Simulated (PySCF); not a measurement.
**The potential of point charges around (Me2Al-mu-OH)2**

Species: (Me2Al-mu-OH)2 (C4H14Al2O2). Coordinates (PBE0-D3(BJ)/def2-SVP, Å) and charges (e) from the PBE0/pcSseg-1 (pcSseg-2 on Al) density (PySCF):

| atom | x | y | z | Mulliken | IAO | Hirshfeld | ESP-fitted |
| --- | --- | --- | --- | --- | --- | --- | --- |
| Al1 | -0.445 | 1.269 | 0.524 | +1.0249 | +1.1599 | +0.5111 | +1.1904 |
| C2 | -2.001 | 2.092 | -0.339 | -0.7029 | -0.8177 | -0.2912 | -0.9289 |
| C3 | 0.480 | 2.116 | 2.027 | -0.7020 | -0.8175 | -0.2909 | -0.9035 |
| O4 | -0.700 | -0.567 | 0.795 | -0.6723 | -0.7617 | -0.2771 | -0.8660 |
| Al5 | 0.458 | -1.274 | -0.495 | +1.0257 | +1.1599 | +0.5112 | +1.1857 |
| C6 | 2.013 | -2.158 | 0.304 | -0.7020 | -0.8174 | -0.2908 | -0.8945 |
| C7 | -0.531 | -2.059 | -1.993 | -0.7037 | -0.8176 | -0.2913 | -0.9207 |
| O8 | 0.752 | 0.560 | -0.731 | -0.6729 | -0.7617 | -0.2772 | -0.8668 |
| H9 | -2.817 | 2.288 | 0.378 | +0.1297 | +0.1430 | +0.0250 | +0.1737 |
| H10 | -2.413 | 1.454 | -1.138 | +0.1324 | +0.1427 | +0.0254 | +0.1794 |
| H11 | -1.752 | 3.066 | -0.794 | +0.1295 | +0.1433 | +0.0254 | +0.1735 |
| H12 | 1.327 | 1.511 | 2.389 | +0.1334 | +0.1436 | +0.0261 | +0.1770 |
| H13 | -0.198 | 2.276 | 2.884 | +0.1296 | +0.1434 | +0.0255 | +0.1665 |
| H14 | 0.877 | 3.110 | 1.762 | +0.1299 | +0.1430 | +0.0252 | +0.1661 |
| H15 | -1.353 | -1.014 | 1.335 | +0.2685 | +0.3779 | +0.1953 | +0.4719 |
| H16 | 1.769 | -3.168 | 0.675 | +0.1301 | +0.1434 | +0.0255 | +0.1650 |
| H17 | 2.422 | -1.587 | 1.154 | +0.1332 | +0.1435 | +0.0261 | +0.1741 |
| H18 | 2.830 | -2.286 | -0.427 | +0.1295 | +0.1429 | +0.0251 | +0.1640 |
| H19 | 0.135 | -2.335 | -2.829 | +0.1297 | +0.1435 | +0.0253 | +0.1717 |
| H20 | -1.294 | -1.371 | -2.395 | +0.1324 | +0.1427 | +0.0253 | +0.1780 |
| H21 | -1.054 | -2.986 | -1.700 | +0.1291 | +0.1427 | +0.0249 | +0.1707 |
| H22 | 1.330 | 1.017 | -1.343 | +0.2682 | +0.3781 | +0.1954 | +0.4726 |

Points outside the species (Å): A (-9.8, 1.6, 2.0); B (-1.3, 0.3, 5.3); C (-2.8, -5.5, 1.9); D (-3.7, -1.3, -3.6); E (6.0, -1.6, 0.6).

**Question.** Find the potential V = 14.3996 V·Å × Σ q/r of each set of charges at these points.

**Answer.** In volts:

```
point  nearest atom  distance (Å)  Mulliken     IAO  Hirshfeld  ESP-fitted
    A            H9          7.20    +0.006  +0.009     +0.005      +0.009
    B           H13          3.31    +0.048  +0.088     +0.088      +0.091
    C           H21          4.73    +0.087  +0.140     +0.108      +0.149
    D           H20          2.69    -0.074  -0.114     -0.092      -0.114
    E           H18          3.40    -0.063  -0.091     -0.058      -0.090
```

**Question.** How far are the other sets from the ESP-fitted one at these points?

**Answer.** Root-mean-square difference: IAO 0.005 V, Hirshfeld 0.026 V, Mulliken 0.040 V. The ESP scheme is a least-squares fit of atom-centred charges to the potential on four shells outside the van der Waals surface, with the total charge fixed.

**Question.** What energy would a point charge of +3 e have at C in the field of the ESP charges, leaving out polarisation?

**Answer.** +0.448 eV = +43.3 kJ/mol, a repulsion.

The structure is a single PBE0-D3(BJ)/def2-SVP conformer in the gas phase; no vibrational or solvent corrections.

These values come from a run that also computed NMR shieldings. The run took 38 s wall, 92 s CPU (grids of density and orbitals included) on 2 threads, Intel Xeon at 2.60 GHz (x86_64), no GPU, on a shared host, and the process peaked at 2.1 GiB of memory.
